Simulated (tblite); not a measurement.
C6H9OSi (doublet state).
SMILES with atom numbers: `[CH:1]#[C:2][C@@H:3]([SiH3:4])[C@@H:5]([CH2:6])[CH:7]=[O:8]` (hydrogens: H9 on C1; H10 on C3; H11, H12, H13 on Si4; H14 on C5; H15, H16 on C6; H17 on C7)

The geometry is computed with GFN2-xTB (gas phase). This method treats the open shell by occupation alone, without spin polarisation.

(1) Give the optimised bond lengths and angles.

Results:

(1) 
| bond | length (bohr) |
| --- | --- |
| C1≡C2 | 2.264 |
| C2–C3 | 2.722 |
| C3–Si4 | 3.633 |
| C3–C5 | 2.939 |
| C5–C6 | 2.769 |
| C5–C7 | 2.877 |
| C7=O8 | 2.256 |
| C1–H9 | 1.982 |
| C3–H10 | 2.069 |
| Si4–H11, Si4–H12 | 2.759 |
| Si4–H13 | 2.773 |
| C5–H14 | 2.071 |
| C6–H15, C6–H16 | 2.029 |
| C7–H17 | 2.097 |

Bonds in one row agree within 0.02 bohr and their mean is given. A selection of angles:
| angle | degrees |
| --- | --- |
| C2–C1–H9 | 178.9 |
| C1–C2–C3 | 178.5 |
| C2–C3–Si4 | 110.3 |
| C2–C3–C5 | 111.1 |
| C2–C3–H10 | 108.2 |
| Si4–C3–C5 | 107.2 |
| Si4–C3–H10 | 110.9 |
| C5–C3–H10 | 109.0 |
| C3–Si4–H11 | 111.1 |
| C3–Si4–H12 | 107.2 |
| C3–Si4–H13 | 106.2 |
| H11–Si4–H12 | 112.5 |
| H11–Si4–H13 | 109.9 |
| C3–C5–C6 | 110.0 |
| C3–C5–C7 | 105.7 |
| C3–C5–H14 | 108.1 |
| C6–C5–C7 | 114.9 |
| C6–C5–H14 | 111.0 |
| C7–C5–H14 | 106.9 |
| C5–C6–H15 | 120.7 |
| C5–C6–H16 | 118.3 |
| H15–C6–H16 | 118.0 |
| C5–C7–O8 | 127.1 |
| C5–C7–H17 | 111.5 |
| O8–C7–H17 | 121.4 |

Dihedral angles: C2–C3–C5–C6 -77° (synclinal); C3–C5–C7–O8 -121° (anticlinal).

C7 (carbon bonded to C, O and H) is planar (angles 127.1°, 121.4° and 111.5°, sum 360.0°, 0.01 Å off the plane of its three neighbours). Of the pairs four or more bonds apart, Si4···H16 is among the closest relative to their van der Waals radii: 3.24 Å, 98 % of the sum of Bondi's values. The 5 C–C bonds span 1.198 Å (C1≡C2, drawn triple) to 1.555 Å (C3–C5, drawn single), a spread of 0.357 Å. Si4 (silicon bonded to C and 3 H) is tetrahedral (angles from 106.2° to 112.5°). C6 (carbon bonded to C and 2 H) is almost planar (angles 120.7°, 118.3° and 118.0°, sum 357.0°, 0.12 Å off the plane of its three neighbours).

Point group: C1 (no symmetry element, even within 0.4 Å). Its GFN2-xTB frequencies are all real (lowest 41 cm⁻¹). Torsions: C2–C3–C5–C6 -77°, C3–C5–C6–H -139° and 61°, C3–C5–C7–O8 -121°.

One conformer stands for the species.

Wall-clock times with 17 atoms in the input: GFN2-xTB harmonic vibrations run, 0.65 s; GFN2-xTB geometry optimisation, 1.1 s. They ran on one thread of Arm Neoverse V1. Each time covers all that its run computed. The hosts were shared, so the times are rough.
